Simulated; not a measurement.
Correlation energies from several functionals, in hartree. Species: Ac3+ [Rn]; Lr3+ [Rn] 5f14; Cu+ [Ar] 3d10. Method: non-relativistic Kohn-Sham, PBE, spin-polarised, spherical densities, point nucleus; computed with a radial shooting solver on a logarithmic mesh with Libxc functionals. Every spin shell is full or empty, so the densities are truly spherical. Functionals are evaluated on that one density, not self-consistently.

[
 {"functional": "PW92", "Ac3+": "-9.1867", "Lr3+": "-10.980", "Cu+": "-2.5138"},
 {"functional": "VWN5", "Ac3+": "-9.2230", "Lr3+": "-11.023", "Cu+": "-2.5258"},
 {"functional": "PBE", "Ac3+": "-5.4263", "Lr3+": "-6.6199", "Cu+": "-1.3261"},
 {"functional": "PBEsol", "Ac3+": "-6.0658", "Lr3+": "-7.3619", "Cu+": "-1.5187"},
 {"functional": "LYP", "Ac3+": "-4.7394", "Lr3+": "-5.6298", "Cu+": "-1.3502"},
 {"functional": "PW91", "Ac3+": "-5.8217", "Lr3+": "-7.0802", "Cu+": "-1.4399"},
 {"functional": "AM05", "Ac3+": "-8.6727", "Lr3+": "-10.408", "Cu+": "-2.3143"},
 {"functional": "OP (B88)", "Ac3+": "-4.6595", "Lr3+": "-5.5637", "Cu+": "-1.3063"},
 {"functional": "TPSS", "Ac3+": "-5.4239", "Lr3+": "-6.6163", "Cu+": "-1.3293"},
 {"functional": "revTPSS", "Ac3+": "-5.4665", "Lr3+": "-6.6601", "Cu+": "-1.3502"},
 {"functional": "SCAN", "Ac3+": "-5.4476", "Lr3+": "-6.6777", "Cu+": "-1.3407"},
 {"functional": "r2SCAN", "Ac3+": "-5.4690", "Lr3+": "-6.6789", "Cu+": "-1.3474"},
 {"functional": "B95", "Ac3+": "-6.7839", "Lr3+": "-8.2989", "Cu+": "-1.5851"},
 {"functional": "Tao-Mo", "Ac3+": "-5.3099", "Lr3+": "-6.5038", "Cu+": "-1.2637"}
]

Cost: 3 timed runs behind this needed 0.28 to 0.5 s of wall time each, on one thread (processor not recorded).
